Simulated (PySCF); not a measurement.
Highest harmonic wavenumber (cm⁻¹) of eight compounds of closed-shell metals: PBE-D3(BJ) beside PBE0-D3(BJ), computed with PySCF for isolated molecules in the bases named; differences from unrounded values. The eight are the first of their class met in an unordered collection, after screening for sound electronic states; none was chosen by its value. Each level has its own optimised geometry.

```tsv
molecule	basis	PBE0-D3(BJ)	PBE-D3(BJ)	difference
Ga(F)(Et)(OH) (C2H6FGaO), SMILES [OH][Ga]([CH2]C)[F]	def2-SVP	3920	3734	-186
Al(Cl)(F)(NHMe) (CH₄AlClFN), SMILES [Al]([NH]C)([F])[Cl]	def2-SVP	3626	3506	-120
Zn(SH)(SMe) (CH4S2Zn), SMILES C[S][Zn][SH]	def2-SVP	3178	3086	-93
Be(OH)(NMe2) (C2H7BeNO), SMILES C[N]([Be][OH])C	def2-SVP	4029	3855	-174
C₂H₄AlNO₂, SMILES C[O][AlH][N]=C=O	def2-SVP	3105	3004	-101
C3H7FMg, SMILES C[CH](C)[Mg][F]	def2-SVP	3116	3030	-87
Ga(F)2(OH)(OH2) (F2GaH3O2), SMILES O.[OH][Ga]([F])[F] (of its parts, which are bonded in the computed structure), neutral, multiplicity 1	def2-SVP	3931	3748	-182
Zn(Br)(SiH3) (BrH₃SiZn), SMILES [SiH3][Zn][Br]	def2-SVP	2225	2161	-64
```

PBE-D3(BJ) lies below PBE0-D3(BJ) in 8 and above it in 0 of the eight; the mean signed difference is -126 and the largest -186 cm⁻¹.
